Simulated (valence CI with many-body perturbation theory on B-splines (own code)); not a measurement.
Values are calculated unless marked as measured or tabulated.
Run record, Pa III

Method: valence CI with perturbative core correlation (CI+MBPT): three valence electrons over a frozen Dirac-Fock core [Rn], radial functions for each j: 8 s, 8 p, 9 d, 9 f, 6 g, 3 h, 2 i, with the one-electron correlation potential Σ1 (screened to all orders), the two-electron term Σ2, the three-electron term Σ3, Breit, model QED; the open f shell's mean field enters the energy denominators; selected single and double excitations, second order for the rest, scaled by the run's own slope (own B-spline code, finite nucleus).

Command, and the settings that its task file holds:

```sh
python run_cv.py task.json out
```

```
atom Pa  Z=91  mass_number=231  rms_radius_fm=5.6995
core [Rn]
valence 5f2 6d1
avg = 1
basis = L
breit = 1
cap = 40000
capref = 1200
cscale = 1
de = 0.0
dress = 1
eps = 2e-08
extrap = 1
h = 0.27
hh = 1
l2 = 3
lcore = 6
maxit = 60
n2 = 5
natural = 1
nlev = 60
nno = [5, 5, 6, 7, 5, 3, 2]
nroot = 26
nsp = [3, 3, 3, 2, 1, 0, 0]
pt2 = 1
qed = 1
rpa = 1
s1 = 1
s2 = 1
s3 = 1
screen = 1
tol = 2e-05
whole = 1
```

(1) Roughly how long does this run take on one core of Intel(R) Xeon(R) Processor @ 2.30GHz, and how much memory?

Log. The first blocks belong to the next ion, which gives the ionisation energy. Fields: 2J, parity (1 odd), roots, reference size, generating configurations, candidates as configurations/state functions, variational space P, stored matrix elements, Davidson steps; e2 is the range of second-order energies in hartree. The first line gives the box (bohr), its intervals, the orbitals and the steps of their self-consistent field. Window is the range of levels sought, series limit the energy at which the first omitted orbital would enter, core excitation an estimate of the first excitation out of the core, left out the lowest levels not solved, and shifts from estimates the range by which levels moved from their first estimate, all in cm⁻¹.

```
rmax 21.1 intervals 64 orbitals 82 references ['5f2 6d', '5f 6d 7s', '5f 6d2', '5f 7s2', '5f2 7s'] scf 9 t 4.2
2J=8 par=0 roots 2 ref 30 generators 7 cand 1186/1186 P 768/768 nnz 0 it 0
2J=8 par=0 roots 2 ref 30 generators 20 cand 448/448 P 921/921 nnz 0 it 0
   second order: generators 41 cand 295/295 e2 -0.00000 -0.00000
2J=4 par=0 roots 2 ref 42 generators 6 cand 1148/1148 P 893/893 nnz 0 it 0
2J=4 par=0 roots 2 ref 42 generators 32 cand 297/297 P 1027/1027 nnz 0 it 0
   second order: generators 55 cand 163/163 e2 -0.00000 -0.00000
reference levels 668, estimated 173, window 13584 1/cm; series limit 95320, core excitation 132203
2J=11 par=0 roots 8 ref 46 generators 15 cand 8759/24545 P 2564/8000 nnz 1.1e+07 it 10
2J=11 par=0 roots 8 ref 46 generators 56 cand 20410/64771 P 5087/15847 nnz 3.4e+07 it 10
   second order: generators 122 cand 28640/91129 e2 -0.00005 -0.00002
2J=9 par=0 roots 10 ref 70 generators 20 cand 11606/35756 P 2407/8000 nnz 1.1e+07 it 10
2J=9 par=0 roots 10 ref 70 generators 72 cand 25332/82152 P 5611/18175 nnz 4.3e+07 it 12
   second order: generators 170 cand 32752/106170 e2 -0.00006 -0.00002
2J=5 par=0 roots 9 ref 86 generators 16 cand 10880/29801 P 2402/7999 nnz 1.1e+07 it 9
2J=5 par=0 roots 9 ref 86 generators 56 cand 26648/79810 P 5850/18530 nnz 4.3e+07 it 11
   second order: generators 142 cand 33561/97894 e2 -0.00006 -0.00003
2J=7 par=0 roots 11 ref 82 generators 19 cand 10972/33169 P 2302/7996 nnz 1.1e+07 it 10
2J=7 par=0 roots 11 ref 82 generators 63 cand 27028/89854 P 5985/19944 nnz 5e+07 it 12
   second order: generators 161 cand 34044/108275 e2 -0.00006 -0.00003
2J=9 par=1 roots 4 ref 38 generators 18 cand 13959/42377 P 2283/7999 nnz 1.2e+07 it 9
2J=9 par=1 roots 4 ref 38 generators 73 cand 28841/95480 P 4387/14875 nnz 3e+07 it 11
   second order: generators 154 cand 35079/114621 e2 -0.00010 -0.00003
2J=13 par=0 roots 5 ref 27 generators 9 cand 6460/18212 P 2935/8000 nnz 1.1e+07 it 5
2J=13 par=0 roots 5 ref 27 generators 38 cand 17112/50217 P 4343/11946 nnz 2e+07 it 6
   second order: generators 94 cand 22993/69692 e2 -0.00004 -0.00002
2J=1 par=0 roots 3 ref 39 generators 12 cand 6235/9800 P 3025/5085 nnz 4.1e+06 it 6
2J=1 par=0 roots 3 ref 39 generators 38 cand 16000/25865 P 4603/7706 nnz 7.7e+06 it 9
   second order: generators 95 cand 24669/39466 e2 -0.00004 -0.00003
2J=11 par=1 roots 3 ref 27 generators 15 cand 8935/25875 P 2239/7556 nnz 1.1e+07 it 10
...
2J=1 par=1 roots 2 ref 20 generators 51 cand 22874/36935 P 4573/7708 nnz 6.8e+06 it 7
   second order: generators 93 cand 25918/41500 e2 -0.00006 -0.00004
2J=17 par=0 roots 1 ref 4 generators 3 cand 2271/5767 P 1080/2261 nnz 0 it 3
2J=17 par=0 roots 1 ref 4 generators 10 cand 6384/16433 P 1643/3567 nnz 2.7e+06 it 5
   second order: generators 22 cand 10339/26955 e2 -0.00003 -0.00003
2J=15 par=1 roots 2 ref 7 generators 5 cand 2856/7604 P 1542/3988 nnz 3.7e+06 it 4
2J=15 par=1 roots 2 ref 7 generators 36 cand 16779/47833 P 2851/7217 nnz 8.1e+06 it 5
   second order: generators 91 cand 21507/61920 e2 -0.00006 -0.00004
left out: unestimated 24118, estimated 14807, shifts from estimates -47 to 28
operators 10.0
```

The Davidson iterations converged.

Against measured spectra of neutral and singly charged lanthanides and actinides this method errs by a few hundred cm⁻¹ within a configuration and by up to about 5,000 between configurations. No measured levels were compared; by estimate terms of the open shell hold to a few per cent of their energy, and close levels can change places; configurations with another count of f electrons can be misplaced by thousands of cm⁻¹. Core correlation moves these levels by up to 26000 cm⁻¹, and in measured spectra 5 to 20 % of such shifts remained as error; rates that hang on mixing are uncertain with them.

```yaml
Valence_energy: -3.516767 hartree
Ionisation_energy: "18.903 eV (NIST: 18.6 ± 0.4 eV (semi-empirical))"
Reference_configurations_for_the_orbitals: 5f2 6d, 5f 6d 7s, 5f 6d2, 5f 7s2, 5f2 7s
Radial_orbitals: 82
Box_radius: 21.07 bohr
Largest_variational_space: 19944
Lowest_levels: 5f²6d ⁴K_11/2 0.0000, 5f²6d ²H_9/2 [a] 0.1791, 5f²6d ⁴G_5/2 [a] 0.1827, 5f²6d ⁴H_7/2 [a] 0.3923, 5f³ ⁴I°_9/2 0.4398, 5f²6d ²H_9/2 [b] 0.5103, 5f²6d ²H_11/2 0.5498, 5f²6d ⁴K_13/2 0.5721, 5f²6d ⁴G_7/2 [a] 0.6290, 5f²7s ⁴H_9/2 [a] 0.6843, 5f²7s ⁴H_7/2 0.7150, 5f²6d ⁴I_11/2 0.7691, 5f²6d ²P_1/2 0.8231, 5f²6d ⁴G_5/2 [b] 0.8577 eV
```

Names give the largest LS component (configuration and term), which can be under half, so a name can repeat, a term be missing and a line seem to break the LS rules; names also repeat where a configuration has a term twice. Letters in brackets count levels of one name in rising energy.

## Answers

(1) 6.3 min on 1 thread of Intel(R) Xeon(R) Processor @ 2.30GHz, with other jobs on the host, peak memory 1 GiB.
